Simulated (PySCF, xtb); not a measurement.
C₂H₅BClFO, SMILES CCOB(F)Cl.

GFN2-xTB (xtb) at its own geometry gives an orbital gap of 6.25 eV and a dipole moment of 3.20 D.

Geometry: PBE-D3(BJ)/def2-SVP. The structure was generated by enumeration, and PubChem lists no compound with its InChIKey, so it may never have been made. One conformer was computed; it need not be the lowest.

Q: What does PBE/def2-TZVP (PySCF) give? (An estimate is asked for; the answer gives what the named calculation found.)

A: gap 7.12 eV (levels -7.70 and -0.58 eV), dipole 2.49 D.
